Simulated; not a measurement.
Species: Cn I. Configuration: [Rn] 5f14 6d10 7s1 7p1 (a chosen configuration; the ground configuration is not known). Calculated with a radial shooting solver on a logarithmic mesh with Libxc functionals: scalar-relativistic Kohn-Sham, PBE, spin-unpolarised, spherical densities, finite nucleus; Fermi nuclear charge, rms radius 6.07 fm (estimated from 0.836 A^(1/3) + 0.57 fm).

Normalised radial functions P(r) = r R(r), r in bohr:

```
   r/bohr * 5d (the largest magnitude, 1.43, reaches the edge; | marks zero)
 0.001675                             *
 0.002343                             *
 0.003253                             *
 0.004516                             *
 0.006268                             *
 0.008772                             *
  0.01218                             |*
   0.0169                             | *
  0.02365                             |   *
  0.03284                             |      *
  0.04558                             |         *
  0.06379                             |            *
  0.08855                             |         *
   0.1229                            *|
   0.1706               *             |
   0.2388              *              |
   0.3315                             |   *
   0.4601                             |                        *
   0.6439                             |                          *
   0.8939                             |             *
    1.241                             |   *
    1.736                             *
     2.41                             *
    3.346                             *
    4.645                             *
      6.5                             *
    9.023                             *
    12.53                             *
```

5d: eigenvalue -274.60 eV, 2 radial nodes at r = 0.120, 0.314 bohr, <r> = 0.592 bohr, 90 % of the charge inside 0.852 bohr.

Run time: the run behind this took 0.26 s of wall time on one thread (processor not recorded).
